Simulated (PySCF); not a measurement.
Ga(H)2(Me)(PH3) (CH8GaP), SMILES P.[CH3][GaH2] (of its parts, which are bonded in the computed structure), neutral, multiplicity 1.

Geometry optimised at r2SCAN-D4/def2-SVP. The structure was generated by enumeration; whether it is a known compound was not checked.

Two levels are set side by side: TDDFT-PBE/def2-SVPD (PySCF) and TDDFT-PBE0/def2-SVPD (PySCF). Vertical, same geometry. The lowest singlet is HOMO→LUMO 85 % with PBE and HOMO→LUMO 87 % with the other functional; states are paired by order. Differences are taken from unrounded values.

| quantity | TDDFT-PBE0 | TDDFT-PBE | TDDFT-PBE minus TDDFT-PBE0 |
|---|---|---|---|
| lowest singlet excitation (eV) | 6.24 | 5.39 | -0.84 |
| lowest triplet excitation (TDA) (eV) | 5.94 | 5.20 | -0.74 |
| first bright state (f over 0.05) (eV) | 6.91 | 5.73 | -1.18 |
| its oscillator strength | 0.06 | 0.05 | 0.00 |

Functionals without exact exchange tend to place singlet excitations lower, as here. Differences between two approximate levels are no errors against the true value.

Rough cost on one machine, each run with all the roots and properties that it gave: TDDFT-PBE0 against TDDFT-PBE about 3 times.
